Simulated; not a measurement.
Species: La. Configuration: [Xe] 5d1 6s2. All-electron calculation, Dirac Kohn-Sham, PBE, spin-unpolarised, spherical densities, finite nucleus; open shells fill j = l - 1/2 first; Fermi nuclear charge, rms radius 4.855 fm. Program: a radial shooting solver on a logarithmic mesh with Libxc functionals.

Spin-orbit splittings of the eigenvalues, e(l+1/2) - e(l-1/2), with zeta = 2 splitting/(2l+1) and mean radii in bohr:

shell  occ.  splitting (eV)  zeta (eV)  <r> j=l-1/2  <r> j=l+1/2
2p        6           413.1      275.4      0.08991      0.09601
3p        6           80.52      53.68       0.2747       0.2867
3d       10           17.23      6.890       0.2577       0.2615
4p        6           17.13      11.42       0.6746       0.7016
4d       10           2.973      1.189       0.7621       0.7717
5p        6           2.505      1.670        1.750        1.831
5d        1          0.1869    0.07478        2.969        3.038
6p        0          0.1699     0.1133        5.802        6.085

Timing: the calculation behind this took 0.13 s of wall time on one thread of Arm Neoverse V2. The host was shared with other jobs, which can slow a run.
